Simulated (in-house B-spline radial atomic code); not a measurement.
What moves the levels of Th ([Rn] 6d2 7s2)? Level of theory: Dirac-Hartree-Fock, average of configuration, Fermi nucleus of rms radius 5.7848 fm; calculated with a radial B-spline atomic code at the basis-set limit.

Baseline run (computed): total energy -26510.4886 hartree, 1s1/2 at -4058.429 hartree, 7s1/2 at -5.6993 eV with <r> = 4.307 bohr.

Scaling the speed of light c (a factor of 100 is close to the non-relativistic limit):

```csv
c/c0,ΔE (hartree),7s1/2 level (eV),7s1/2 <r> (bohr)
0.95,-310.48,-5.90183,4.212
0.98,-115.96,-5.77322,4.271
1.02,106.51,-5.63308,4.339
3,1959,-4.71988,4.923
100,2151.9,-4.64651,4.983
```

Changing the nucleus:

```tsv
nucleus	ΔE (eV)
Gaussian nucleus of rms radius 5.7848 fm	-3.68
uniform spherical nucleus of rms radius 5.7848 fm	0.754
Gaussian nucleus of rms radius 0.01 fm	-390
Fermi nucleus of rms radius 5.6691 fm	-11.6
Fermi nucleus of rms radius 5.9005 fm	11.7
```

A larger nucleus binds the electrons less, roughly as the density at the nucleus times the change of the nuclear <r²>. At equal rms radius the shape enters only through higher moments. A radius of 0.01 fm is nearly a point.

Q: The nuclear charge is raised by 0.1. What does the Hellmann-Feynman theorem predict for the energy, and what is found?

A: dE/dZ ≈ -Σ<1/r>, which is -755.99 at the start and -757.437 at the end; their mean times 0.1 is -75.671 hartree, and the two runs differ by -75.659 hartree.

Run times: 12 timed runs behind this took 1.1 to 4.5 s of wall time each (median 1.9 s), on one thread (processor not recorded).
